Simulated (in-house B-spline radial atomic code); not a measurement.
A calculation on U LXXII (U71+): its settings, and results tabulated from the run. Method: scalar-relativistic (X2C) RPBE, spin-polarised, spherical fractional occupations, Fermi nucleus of rms radius 5.8571 fm. Calculated with a radial B-spline atomic code at the basis-set limit.

Command:
```bash
python run_scf.py task.json out
```
Settings (nuclear radius in fm, mass in u):
```
Z                92
configuration    [Ar] 3d3
hamiltonian      x2c
method           rpbe,pbe
spin_polarised   True
nucleus          fermi
rms_radius       5.8571
atomic_mass      238.05079
speed_of_light   137.035999084
```

Output (hartree, bohr):
```
 radial grid: 53 intervals, B-splines of order 8, outer radius 0.9623 bohr

 iter        energy (Eh)    residual
    1      -22220.699908    1.55e+01
    2      -22289.119171    7.95e-01
    3      -22289.521252    3.62e-01
    4      -22289.605136    1.65e-01
    5      -22289.627020    1.41e-02
    6      -22289.627191    3.58e-05
    7      -22289.627191    5.90e-07

 total energy                    -22289.62719
 kinetic                           28366.3146
 electron-nucleus                 -52836.1505
 Hartree                            2455.3295
 exchange-correlation               -275.1209

 orbital      occ     eigenvalue          <r>       <r^2>       <1/r>       r_max
 1s up      1.000     -4451.8815    0.0127111 0.000233562       141.7    0.007048
 1s down    1.000     -4451.8760     0.012711 0.000233555       141.7    0.007048
 2s up      1.000      -997.9371    0.0559731  0.00378189     34.1224     0.04796
 2s down    1.000      -997.1980    0.0559367  0.00377711     34.1525     0.04794
 2p up      3.000      -870.0354     0.052155  0.00334513     24.9186     0.04025
 2p down    3.000      -869.4169    0.0521112  0.00333942     24.9371     0.04022
 3s up      1.000      -383.4532      0.14038   0.0226624     12.7347       0.133
 3s down    1.000      -382.5377     0.140543   0.0227116     12.7061      0.1331
 3p up      3.000      -346.8804     0.141879   0.0234121     10.2327      0.1337
 3p down    3.000      -345.9786     0.142083   0.0234749     10.2106      0.1338
 3d up      3.000      -317.4248     0.127928   0.0189151     9.25402      0.1079
```

Time taken, with all properties: 0.26 s on 1 thread of AMD EPYC 7R43 64-Core Processor, on a shared host.

One-electron X2C: radii and densities carry no picture-change correction, so inner-shell <1/r> comes out high (for 1s by about 2 % at Z = 33, 5 % at 54, 10 % at 75, 30 % at 118) and <r> low.
